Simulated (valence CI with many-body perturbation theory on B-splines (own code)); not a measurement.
Level structure of Md⁸⁵⁺

Computed by relativistic CI+MBPT: six valence electrons over a frozen Dirac-Fock core [Ne], radial functions for each j: 9 s, 9 p, 8 d, 6 f, 3 g, 1 h, with the one-electron correlation potential Σ1 (screened to all orders), the two-electron term Σ2, the three-electron term Σ3, Breit, model QED; selected single and double excitations, second order for the rest, scaled by the run's own slope (own B-spline code, finite nucleus).

The last digits are not significant, and no measured levels were compared; by estimate large intervals hold to a few tenths of a per cent, small ones and those within an open d or f shell to about a per cent. Among the levels kept, up to 1400 cm⁻¹ of a level comes from second order outside the variational space, and about a tenth of that is noise between levels of different J, which matters for small intervals.

Levels 1 to 45 of 57, with energies above the lowest level, (3s^2 3p1/2^2 3p3/2^2) J=2. "Leading %" is the weight of the configuration and term that name the level; weights of strongly mixed levels are sums over their largest components and can fall short, so below about 35 % the name and the second component can differ from the true leading terms, or belong to a minority configuration. In the jj column 3d3/2^4 stands for four electrons in 3d with j = 3/2. Lifetimes count E1, E2, E3, M1 and M2 decay at the calculated energies, and are blank where another channel may lead or the interval is too uncertain; long ones can be off by a factor of two.

| No. | Configuration | Term | J | E (Ry) | Leading % | Lifetime | Leading jj | g |
| --- | --- | --- | --- | --- | --- | --- | --- | --- |
| 1 | 3s²3p⁴ | ³P | 2 | 0.00 | 67 |  | 3s^2 3p1/2^2 3p3/2^2 (100 %) | 1.310 |
| 2 | 3s²3p⁴ | ¹S | 0 | 2.20 | 66 | 37.8 ms | 3s^2 3p1/2^2 3p3/2^2 (100 %) |  |
| 3 | 3s²3p³3d | ³D° | 2 | 25.97 | 33 | 47.0 ps | 3s^2 3p1/2^2 3p3/2 3d3/2 (100 %) | 1.034 |
| 4 | 3s²3p³3d | ³F° | 3 | 26.94 | 27 | 119 ps | 3s^2 3p1/2^2 3p3/2 3d3/2 (100 %) | 1.050 |
| 5 | 3s²3p³3d | ³D° | 1 | 26.98 | 36 | 21.0 ps | 3s^2 3p1/2^2 3p3/2 3d3/2 (100 %) | 1.058 |
| 6 | 3s²3p³3d | ³P° | 0 | 27.02 | 65 | 333 ms | 3s^2 3p1/2^2 3p3/2 3d3/2 (100 %) |  |
| 7 | 3s²3p³3d | ³F° | 4 | 51.05 | 52 | 4.95 ns | 3s^2 3p1/2^2 3p3/2 3d5/2 (100 %) | 1.228 |
| 8 | 3s²3p³3d | ³D° | 2 | 52.08 | 34 | 946 fs | 3s^2 3p1/2^2 3p3/2 3d5/2 (100 %) | 1.198 |
| 9 | 3s²3p²3d² | ³F | 2 | 53.08 | 41 | 15.8 ps | 3s^2 3p1/2^2 3d3/2^2 (100 %) | 0.760 |
| 10 | 3s²3p³3d | ³D° | 3 | 53.93 | 48 | 346 fs | 3s^2 3p1/2^2 3p3/2 3d5/2 (99 %) | 1.205 |
| 11 | 3s²3p³3d | ³D° | 1 | 55.26 | 31 | 536 fs | 3s^2 3p1/2^2 3p3/2 3d5/2 (100 %) | 1.061 |
| 12 | 3s²3p²3d² | ³P | 0 | 55.95 | 59 | 11.4 ps | 3s^2 3p1/2^2 3d3/2^2 (100 %) |  |
| 13 | 3s²3p²3d² | ³F | 3 | 78.83 | 34 | 612 fs | 3s^2 3p1/2^2 3d3/2 3d5/2 (100 %) | 1.058 |
| 14 | 3s²3p²3d² | ³P | 2 | 80.01 | 23 | 569 fs | 3s^2 3p1/2^2 3d3/2 3d5/2 (100 %) | 1.147 |
| 15 | 3s²3p²3d² | ¹G | 4 | 80.40 | 27 | 557 fs | 3s^2 3p1/2^2 3d3/2 3d5/2 (100 %) | 1.031 |
| 16 | 3s²3p²3d² | ³P | 1 | 80.69 | 38 | 543 fs | 3s^2 3p1/2^2 3d3/2 3d5/2 (100 %) | 1.483 |
| 17 | 3s²3p²3d² | ³F | 4 | 105.47 | 34 | 312 fs | 3s^2 3p1/2^2 3d5/2^2 (100 %) | 1.170 |
| 18 | 3s²3p²3d² | ³P | 2 | 106.58 | 23 | 281 fs | 3s^2 3p1/2^2 3d5/2^2 (100 %) | 1.182 |
| 19 | 3s²3p²3d² | ³P | 0 | 109.41 | 62 | 258 fs | 3s^2 3p1/2^2 3d5/2^2 (99 %) |  |
| 20 | 3s²3p⁴ | ³P | 1 | 122.32 | 99 | 18.2 ps | 3s^2 3p1/2 3p3/2^3 (99 %) | 1.478 |
| 21 | 3s²3p⁴ | ¹D | 2 | 123.23 | 67 | 18.1 ps | 3s^2 3p1/2 3p3/2^3 (99 %) | 1.134 |
| 22 | 3s3p⁵ | ³P° | 2 | 144.93 | 81 | 80.2 fs | 3s 3p1/2^2 3p3/2^3 (81 %) | 1.423 |
| 23 | 3s²3p³3d | ⁵D° | 1 | 146.18 | 31 | 196 fs | 3s^2 3p1/2 3p3/2^2 3d3/2 (71 %) | 1.150 |
| 24 | 3s²3p³3d | ³F° | 2 | 147.10 | 42 | 9.91 ps | 3s^2 3p1/2 3p3/2^2 3d3/2 (97 %) | 1.032 |
| 25 | 3s²3p³3d | ⁵D° | 0 | 147.27 | 55 | 13.0 ps | 3s^2 3p1/2 3p3/2^2 3d3/2 (99 %) |  |
| 26 | 3s²3p³3d | ³G° | 3 | 147.87 | 38 | 1.27 ps | 3s^2 3p1/2 3p3/2^2 3d3/2 (99 %) | 1.039 |
| 27 | 3s²3p³3d | ³D° | 1 | 147.97 | 28 | 109 fs | 3s^2 3p1/2 3p3/2^2 3d3/2 (67 %) | 1.068 |
| 28 | 3s²3p³3d | ³G° | 4 | 148.50 | 50 | 93.5 ps | 3s^2 3p1/2 3p3/2^2 3d3/2 (100 %) | 1.023 |
| 29 | 3s²3p³3d | ³F° | 2 | 150.22 | 69 | 360 fs | 3s^2 3p1/2 3p3/2^2 3d3/2 (98 %) | 0.773 |
| 30 | 3s²3p³3d | ³D° | 3 | 151.84 | 33 | 21.7 fs | 3s^2 3p1/2 3p3/2^2 3d3/2 (99 %) | 1.142 |
| 31 | 3s²3p³3d | ³D° | 2 | 153.04 | 31 | 13.1 fs | 3s^2 3p1/2 3p3/2^2 3d3/2 (86 %) | 1.241 |
| 32 | 3s²3p³3d | ³P° | 1 | 153.82 | 26 | 16.0 fs | 3s^2 3p1/2 3p3/2^2 3d3/2 (91 %) | 1.246 |
| 33 | 3s²3p³3d | ³D° | 1 | 155.41 | 25 | 8.11 fs | 3s^2 3p1/2 3p3/2^2 3d3/2 (69 %) | 1.051 |
| 34 | 3s3p⁴3d | ⁵D | 2 | 169.31 | 30 | 197 fs | 3s 3p1/2^2 3p3/2^2 3d3/2 (93 %) | 1.369 |
| 35 | 3s3p⁴3d | ⁵P | 1 | 169.71 | 36 | 143 fs | 3s 3p1/2^2 3p3/2^2 3d3/2 (93 %) | 1.670 |
| 36 | 3s3p⁴3d | ⁵D | 3 | 170.38 | 28 | 128 fs | 3s 3p1/2^2 3p3/2^2 3d3/2 (96 %) | 1.266 |
| 37 | 3s3p⁴3d | ³F | 4 | 170.81 | 37 | 123 fs | 3s 3p1/2^2 3p3/2^2 3d3/2 (93 %) | 1.184 |
| 38 | 3s²3p³3d | ⁵D° | 4 | 171.76 | 54 | 25.7 ps | 3s^2 3p1/2 3p3/2^2 3d5/2 (100 %) | 1.287 |
| 39 | 3s²3p³3d | ³D° | 3 | 171.81 | 53 | 19.9 ps | 3s^2 3p1/2 3p3/2^2 3d5/2 (100 %) | 1.302 |
| 40 | 3s3p⁴3d | ³D | 1 | 172.24 | 23 | 89.1 fs | 3s 3p1/2^2 3p3/2^2 3d3/2 (63 %) | 1.057 |
| 41 | 3s²3p²3d² | ⁵G | 2 | 172.61 | 19 | 236 fs | 3s^2 3p1/2 3p3/2 3d3/2^2 (68 %) | 0.847 |
| 42 | 3s²3p³3d | ³F° | 4 | 173.05 | 71 | 41.1 ps | 3s^2 3p1/2 3p3/2^2 3d5/2 (100 %) | 1.160 |
| 43 | 3s²3p³3d | ³G° | 5 | 173.30 | 100 | 45.1 ps | 3s^2 3p1/2 3p3/2^2 3d5/2 (100 %) | 1.173 |
| 44 | 3s3p⁴3d | ³D | 1 | 173.43 | 31 | 195 fs | 3s^2 3p1/2 3p3/2 3d3/2^2 (50 %) | 0.404 |
| 45 | 3s3p⁴3d | ³P | 0 | 173.50 | 54 | 78.5 fs | 3s 3p1/2^2 3p3/2^2 3d3/2 (71 %) |  |

The ionisation energy to 3s²3p³ ²P°3/2 of the next ion comes out as 12507 eV (NIST: 12500 ± 220 eV (theoretical)). All 57 levels together are meant to be complete up to 177.19 Ry.

The calculation behind this took 7.6 min of wall time on one thread of Intel Xeon at 2.3 GHz. The host was shared with other jobs.
